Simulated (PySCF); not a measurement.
B3LYP has the VWN-RPA correlation part, as in Gaussian. 

Level of theory: B3LYP-D3(BJ)/def2-TZVP // M06-2X/def2-TZVP (PySCF).

```python
import json, numpy as np
from pyscf import gto, dft
from fastk import lowrank_exchange
atoms = """
C     -1.496238    -0.178188     0.372469
C     -0.296861     0.167412     0.001730
C      0.901301     0.520940    -0.372094
O      2.024170    -0.256670    -0.328023
H     -2.195384    -0.631124    -0.322715
H     -1.841504    -0.022432     1.389222
H      1.106481     1.507799    -0.765519
H      1.792478    -1.121454     0.027115
"""
def scf(charge, spin, dm0=None):
    mol = gto.M(atom=atoms, basis='def2-tzvp', ecp={}, charge=charge, spin=spin, verbose=4, max_memory=5040)
    mf = dft.KS(mol, xc='b3lyp').density_fit(auxbasis="def2-universal-jkfit")
    mf.disp = 'd3bj'
    mf.grids.level = 3
    mf.conv_tol = 1e-8
    mf.max_cycle = 60
    mf.kernel(dm0)
    if not mf.converged:
        mf = mf.newton().run(mf.mo_coeff, mf.mo_occ).undo_soscf()
    return mf
mf = scf(0, 0)
lowrank_exchange(mf)  # same exchange matrices as the stock routine, built faster for response steps
e, occ = np.ravel(mf.mo_energy), np.ravel(mf.mo_occ)
ev = 27.211386245988
occupied, empty = np.sort(e[occ > 0]) * ev, np.sort(e[occ == 0]) * ev
print("highest occupied levels (eV):", np.round(occupied[-6:], 3))
print("lowest empty levels (eV):", np.round(empty[:6], 3))
res = dict(converged=bool(mf.converged), energy=mf.e_tot, dispersion=float(mf.get_dispersion()) if mf.do_disp() else 0.0, nlc=bool(mf.do_nlc()), nao=mf.mol.nao, cycles=mf.cycles,
           occupied=occupied[-8:].tolist(), empty=empty[:8].tolist(), dipole=mf.dip_moment().tolist(), s2=float(mf.spin_square()[0]),
           mulliken=mf.mulliken_pop(verbose=3)[1].tolist(), meta_lowdin=mf.mulliken_meta(verbose=3)[1].tolist())
mf.grids = dft.gen_grid.Grids(mf.mol).set(level=1).build()  # coarser grid for the response steps
for singlet, n in ((True, 6), (False, 3)):
    td = mf.TDA(); td.singlet = singlet; td.nstates = n; td.conv_tol = 1e-4; td.kernel(); td.analyze(verbose=3)
    res["singlets" if singlet else "triplets"] = dict(e=(td.e * ev).tolist(), converged=np.ravel(td.converged).tolist(), f=td.oscillator_strength().tolist() if singlet else None)
dm = mf.make_rdm1()
res["vertical"] = []
for charge, spin in [(1, 1)]:
    ion = scf(charge, spin, np.array([dm / 2, dm / 2]) if dm.ndim == 2 else dm.sum(0))
    res["vertical"].append(dict(charge=charge, spin=spin, energy=ion.e_tot, converged=bool(ion.converged), s2=float(ion.spin_square()[0]), homo=float(np.ravel(ion.mo_energy)[np.ravel(ion.mo_occ) > 0].max() * ev)))
json.dump(res, open("result.json", "w"))
```

Output (fastk is a local helper that only speeds up exchange builds; the second block of atomic charges is the meta-Löwdin one):

```
nuclear repulsion = 102.465216273257
number of shells = 60
number of NR pGTOs = 216
number of NR cGTOs = 148
basis = def2-tzvp
ecp = {}

******** <class 'pyscf.df.df_jk.DFRKS'> ********
method = DFRKS
initial guess = minao
damping factor = 0
level_shift factor = 0
DIIS = <class 'pyscf.scf.diis.CDIIS'>
diis_start_cycle = 1
diis_space = 8
diis_damp = 0
SCF conv_tol = 1e-08
SCF conv_tol_grad = None
SCF max_cycles = 60
direct_scf = False
XC library pyscf.dft.libxc version 7.1.2
    S. Lehtola, C. Steigemann, M. J. T. Oliveira, and M. A. L. Marques,  SoftwareX 7, 1–5 (2018)
XC functionals = b3lyp
    P. J. Stephens, F. J. Devlin, C. F. Chabalowski, and M. J. Frisch,  J. Phys. Chem. 98, 11623 (1994)
radial grids:
    Treutler-Ahlrichs [JCP 102, 346 (1995); DOI:10.1063/1.469408] (M4) radial grids

becke partition: Becke, JCP 88, 2547 (1988); DOI:10.1063/1.454033
grids dens level: 3
symmetrized grids: False
small_rho_cutoff = 0
Initial guess from minao.
tot grids = 95672
******** <class 'pyscf.df.df.DF'> ********
auxbasis = def2-universal-jkfit
Calc dispersion correction with DFTD3.
Parameters: xc=b3lyp, version=d3bj, atm=False
init E= -192.429089369623
  HOMO = -0.274465610861164  LUMO = -0.0927750416276858  gap/eV = 4.94405
cycle= 1 E= -191.890209884405  delta_E= 0.539  |g|= 0.627  |ddm|= 2.23
  HOMO = -0.15465331587259  LUMO = 0.0184892402894725  gap/eV = 4.71145
cycle= 2 E= -191.805057087284  delta_E= 0.0852  |g|= 0.942  |ddm|= 1.02
  HOMO = -0.229800057158119  LUMO = -0.0130776929296168  gap/eV = 5.89732
cycle= 3 E= -191.960097089503  delta_E= -0.155  |g|= 0.131  |ddm|= 0.641
  HOMO = -0.239648145981764  LUMO = -0.0257910250974085  gap/eV = 5.81935
cycle= 4 E= -191.963433399693  delta_E= -0.00334  |g|= 0.0519  |ddm|= 0.127
  HOMO = -0.238238419679579  LUMO = -0.0217850544894951  gap/eV = 5.89000
cycle= 5 E= -191.964036556322  delta_E= -0.000603  |g|= 0.0189  |ddm|= 0.0441
  HOMO = -0.236847355528084  LUMO = -0.0210772167047999  gap/eV = 5.87140
cycle= 6 E= -191.964120906396  delta_E= -8.44e-05  |g|= 0.00302  |ddm|= 0.014
  HOMO = -0.237256407826813  LUMO = -0.0212896176152846  gap/eV = 5.87676
cycle= 7 E= -191.964122779332  delta_E= -1.87e-06  |g|= 0.000919  |ddm|= 0.00304
  HOMO = -0.237174228808396  LUMO = -0.0212786639898148  gap/eV = 5.87482
cycle= 8 E= -191.964122949376  delta_E= -1.7e-07  |g|= 0.000431  |ddm|= 0.000847
  HOMO = -0.237198682180743  LUMO = -0.0212708731498239  gap/eV = 5.87569
cycle= 9 E= -191.964122996874  delta_E= -4.75e-08  |g|= 5.29e-05  |ddm|= 0.00031
  HOMO = -0.237199862388888  LUMO = -0.0212739799292159  gap/eV = 5.87564
cycle= 10 E= -191.964122997617  delta_E= -7.44e-10  |g|= 9.23e-06  |ddm|= 7.51e-05
  HOMO = -0.237199664846248  LUMO = -0.0212741868772426  gap/eV = 5.87563
Extra cycle  E= -191.964122997592  delta_E= 2.53e-11  |g|= 1.51e-05  |ddm|= 2.3e-05
converged SCF energy = -191.964122997592
highest occupied levels (eV): [-13.041 -12.344 -10.743 -10.601  -7.837  -6.455]
lowest empty levels (eV): [-0.579  0.624  1.136  1.805  2.475  3.386]
Calc dispersion correction with DFTD3.
Parameters: xc=b3lyp, version=d3bj, atm=False
Dipole moment(X, Y, Z, Debye): -0.88445, -0.72159,  0.43870
 ** Mulliken atomic charges  **
charge of    0C =     -0.26459
charge of    1C =     -0.06891
charge of    2C =      0.03391
charge of    3O =     -0.39725
charge of    4H =      0.12908
charge of    5H =      0.12909
charge of    6H =      0.13073
charge of    7H =      0.30794
 ** Mulliken atomic charges  **
charge of    0C =     -0.26221
charge of    1C =     -0.08027
charge of    2C =      0.05636
charge of    3O =     -0.46936
charge of    4H =      0.13294
charge of    5H =      0.13294
charge of    6H =      0.14193
charge of    7H =      0.34767
tot grids = 30608

******** <class 'pyscf.tdscf.rks.TDA'> for <class 'pyscf.df.df_jk.DFRKS'> ********
nstates = 6 singlet
deg_eia_thresh = 1.000e-03
wfnsym = None
conv_tol = 0.0001
eigh lindep = 1e-12
eigh level_shift = 0
eigh max_cycle = 100

Excitation energies (eV)
[4.43637006 6.37371331 6.96076218 7.03288261 7.27440706 7.8525384 ]

** Singlet excitation energies and oscillator strengths **
Excited State   1:      4.43637 eV    279.47 nm  f=0.0001
Excited State   2:      6.37371 eV    194.52 nm  f=0.0001
Excited State   3:      6.96076 eV    178.12 nm  f=0.0002
Excited State   4:      7.03288 eV    176.29 nm  f=0.0212
Excited State   5:      7.27441 eV    170.44 nm  f=0.0000
Excited State   6:      7.85254 eV    157.89 nm  f=0.0136

******** <class 'pyscf.tdscf.rks.TDA'> for <class 'pyscf.df.df_jk.DFRKS'> ********
nstates = 3 triplet
deg_eia_thresh = 1.000e-03
wfnsym = None
conv_tol = 0.0001
eigh lindep = 1e-12
eigh level_shift = 0
eigh max_cycle = 100

Excitation energies (eV)
[4.05622404 4.44078181 4.63092164]

** Triplet excitation energies and oscillator strengths **
Excited State   1:      4.05622 eV    305.66 nm  f=0.0000
Excited State   2:      4.44078 eV    279.19 nm  f=0.0000
Excited State   3:      4.63092 eV    267.73 nm  f=0.0000

nuclear repulsion = 102.465216273257
number of shells = 60
number of NR pGTOs = 216
number of NR cGTOs = 148
basis = def2-tzvp
ecp = {}

******** <class 'pyscf.df.df_jk.DFUKS'> ********
method = DFUKS
initial guess = minao
damping factor = 0
level_shift factor = 0
DIIS = <class 'pyscf.scf.diis.CDIIS'>
diis_start_cycle = 1
diis_space = 8
diis_damp = 0
SCF conv_tol = 1e-08
SCF conv_tol_grad = None
SCF max_cycles = 60
direct_scf = False
number electrons alpha = 15  beta = 14
XC library pyscf.dft.libxc version 7.1.2
    S. Lehtola, C. Steigemann, M. J. T. Oliveira, and M. A. L. Marques,  SoftwareX 7, 1–5 (2018)
XC functionals = b3lyp
    P. J. Stephens, F. J. Devlin, C. F. Chabalowski, and M. J. Frisch,  J. Phys. Chem. 98, 11623 (1994)
radial grids:
    Treutler-Ahlrichs [JCP 102, 346 (1995); DOI:10.1063/1.469408] (M4) radial grids

becke partition: Becke, JCP 88, 2547 (1988); DOI:10.1063/1.454033
grids dens level: 3
symmetrized grids: False
small_rho_cutoff = 0
tot grids = 95672
******** <class 'pyscf.df.df.DF'> ********
auxbasis = def2-universal-jkfit
Calc dispersion correction with DFTD3.
Parameters: xc=b3lyp, version=d3bj, atm=False
init E= -191.964122997592
  alpha nocc = 15  HOMO = -0.237199785263787  LUMO = -0.0212733403286087
  beta  nocc = 14  HOMO = -0.288018489964514  LUMO = -0.237199785263794

WARN: HOMO -0.237199785263787 >= LUMO -0.237199785263794

cycle= 1 E= -191.589071441489  delta_E= 0.375  |g|= 0.267  |ddm|= 0.509
  alpha nocc = 15  HOMO = -0.604333182305472  LUMO = -0.310057634407134
  beta  nocc = 14  HOMO = -0.600515834173194  LUMO = -0.511901757083091
  HOMO = -0.600515834173  LUMO = -0.511901757083  gap/eV = 2.41131
cycle= 2 E= -191.544609496162  delta_E= 0.0445  |g|= 0.417  |ddm|= 0.539
  alpha nocc = 15  HOMO = -0.542693614172109  LUMO = -0.282803387620323
  beta  nocc = 14  HOMO = -0.558256103079096  LUMO = -0.438682057045344
  HOMO = -0.542693614172  LUMO = -0.438682057045  gap/eV = 2.83030
cycle= 3 E= -191.630150753699  delta_E= -0.0855  |g|= 0.094  |ddm|= 0.265
  alpha nocc = 15  HOMO = -0.534344024787324  LUMO = -0.265051244996908
  beta  nocc = 14  HOMO = -0.54038072522696  LUMO = -0.427989226824558
  HOMO = -0.534344024787  LUMO = -0.427989226825  gap/eV = 2.89406
cycle= 4 E= -191.634454611539  delta_E= -0.0043  |g|= 0.0213  |ddm|= 0.067
  alpha nocc = 15  HOMO = -0.532013083083589  LUMO = -0.262569268485507
  beta  nocc = 14  HOMO = -0.53835344576321  LUMO = -0.422523468085853
  HOMO = -0.532013083084  LUMO = -0.422523468086  gap/eV = 2.97936
cycle= 5 E= -191.634610590857  delta_E= -0.000156  |g|= 0.0155  |ddm|= 0.0192
  alpha nocc = 15  HOMO = -0.532496445148673  LUMO = -0.263393075008782
  beta  nocc = 14  HOMO = -0.539459882885996  LUMO = -0.422399835930097
  HOMO = -0.532496445149  LUMO = -0.42239983593  gap/eV = 2.99588
cycle= 6 E= -191.634707043419  delta_E= -9.65e-05  |g|= 0.00449  |ddm|= 0.00952
  alpha nocc = 15  HOMO = -0.53282324855494  LUMO = -0.263334263023001
  beta  nocc = 14  HOMO = -0.539173194800927  LUMO = -0.422135205278057
  HOMO = -0.532823248555  LUMO = -0.422135205278  gap/eV = 3.01198
cycle= 7 E= -191.63472148077  delta_E= -1.44e-05  |g|= 0.00129  |ddm|= 0.0042
  alpha nocc = 15  HOMO = -0.53299146712301  LUMO = -0.263459702611438
  beta  nocc = 14  HOMO = -0.539319272706617  LUMO = -0.422144497644652
  HOMO = -0.532991467123  LUMO = -0.422144497645  gap/eV = 3.01630
cycle= 8 E= -191.634724682435  delta_E= -3.2e-06  |g|= 0.000785  |ddm|= 0.00244
  alpha nocc = 15  HOMO = -0.533015866217319  LUMO = -0.263396946392032
  beta  nocc = 14  HOMO = -0.539172892140542  LUMO = -0.422131962118591
  HOMO = -0.533015866217  LUMO = -0.422131962119  gap/eV = 3.01730
cycle= 9 E= -191.634725846227  delta_E= -1.16e-06  |g|= 0.00044  |ddm|= 0.00159
  alpha nocc = 15  HOMO = -0.532984238855615  LUMO = -0.263410048520495
  beta  nocc = 14  HOMO = -0.53917306096286  LUMO = -0.422083710096235
  HOMO = -0.532984238856  LUMO = -0.422083710096  gap/eV = 3.01776
cycle= 10 E= -191.634726256786  delta_E= -4.11e-07  |g|= 0.000142  |ddm|= 0.00103
  alpha nocc = 15  HOMO = -0.532996250348497  LUMO = -0.263432543405347
  beta  nocc = 14  HOMO = -0.539185353366797  LUMO = -0.422101268274961
  HOMO = -0.532996250348  LUMO = -0.422101268275  gap/eV = 3.01761
cycle= 11 E= -191.634726324114  delta_E= -6.73e-08  |g|= 4.69e-05  |ddm|= 0.000483
  alpha nocc = 15  HOMO = -0.533000338830639  LUMO = -0.263436014245155
  beta  nocc = 14  HOMO = -0.539187455462589  LUMO = -0.422102504275898
  HOMO = -0.533000338831  LUMO = -0.422102504276  gap/eV = 3.01768
cycle= 12 E= -191.634726329412  delta_E= -5.3e-09  |g|= 3.45e-05  |ddm|= 0.00013
  alpha nocc = 15  HOMO = -0.532995509143762  LUMO = -0.263437974731119
  beta  nocc = 14  HOMO = -0.539189888633818  LUMO = -0.42209546977411
  HOMO = -0.532995509144  LUMO = -0.422095469774  gap/eV = 3.01774
Extra cycle  E= -191.634726328987  delta_E= 4.25e-10  |g|= 5.71e-05  |ddm|= 6.39e-05
converged SCF energy = -191.634726328987  <S^2> = 0.75564153  2S+1 = 2.0056336
```

Cost: about 110 core-seconds (a rough figure).
